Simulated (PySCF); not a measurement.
A species of formula C3H12SSi3 has this rotational fingerprint, computed with PBE0/pcSseg-1 in PySCF (dipole) on a GFN2-xTB geometry, gas phase:

| Property | Result |
| --- | --- |
| Rotational constants | A = 1832, B = 697.1, C = 593.5 MHz |
| Dipole components | \|μa\| = 1.60 D, \|μb\| = 1.30 D, \|μc\| = 1.83 D |
| Inertial defect | -149.34 u·Å² |
| κ | -0.83 |

Task: Which structure is it? (One computed conformer of each.)
A. `[CH3:1][S:2][Si@@H:3]1[SiH2:4][CH2:5][C@@H:6]1[SiH3:7]` with C1–S2–Si3–Si4 -85°, S2–Si3–Si4–C5 -102°, Si3–Si4–C5–C6 -10°, Si4–C5–C6–Si7 143°, S2–Si3–C6–C5 106°
B. `[CH2:1]=[CH:2][SiH2:3][SiH2:4][SiH2:5][S:6][CH3:7]` with C1–C2–Si3–Si4 -108°, C2–Si3–Si4–Si5 -13°, Si3–Si4–Si5–S6 -47°, Si4–Si5–S6–C7 177°
C. `[CH3:1][S:2][Si@@H:3]1[SiH2:4][CH2:5][C@H:6]1[SiH3:7]` with C1–S2–Si3–Si4 -89°, S2–Si3–Si4–C5 -122°, Si3–Si4–C5–C6 17°, Si4–C5–C6–Si7 -148°, S2–Si3–C6–C5 138°
D. `[CH3:1][C:2](=[S:3])[C@@H:4]([SiH3:5])[SiH2:6][SiH3:7]` with C1–C2–C4–Si5 147°, C2–C4–Si6–Si7 174°

Result: D. It is CC(=S)[C@@H]([SiH3])[SiH2][SiH3], an asymmetric top, point group C1. The candidates at the same level (rigid rotor, commonest isotopes):

```csv
SMILES,A (MHz),B (MHz),C (MHz),μa (D),μb (D),μc (D),Δ (u·Å²),point group,rotor
CS[Si@@H]1[SiH2]C[C@@H]1[SiH3],1389,954.2,627.8,0.51,1.55,0.74,-88.54,C1,asymmetric top
CS[Si@@H]1[SiH2]C[C@H]1[SiH3],1504,812.0,574.4,0.42,1.20,0.80,-78.55,C1,asymmetric top
C=C[SiH2][SiH2][SiH2]SC,1511,697.1,549.3,0.47,0.22,1.34,-139.49,C1,asymmetric top
CC(=S)[C@@H]([SiH3])[SiH2][SiH3],1832,697.1,593.5,1.60,1.30,1.83,-149.34,C1,asymmetric top
```

`CS[Si@@H]1[SiH2]C[C@H]1[SiH3]` has A 18 % too low; `CS[Si@@H]1[SiH2]C[C@@H]1[SiH3]` has B 37 % too high; `C=C[SiH2][SiH2][SiH2]SC` has A 18 % too low. No structure here is proved a minimum.

Cost: 4 timed runs behind this (PBE0/pcSseg-1 NMR shielding; inputs of 19 atoms) needed 69 to 79 s of wall time each, on one thread of Arm Neoverse N1. The hosts were shared with other jobs.
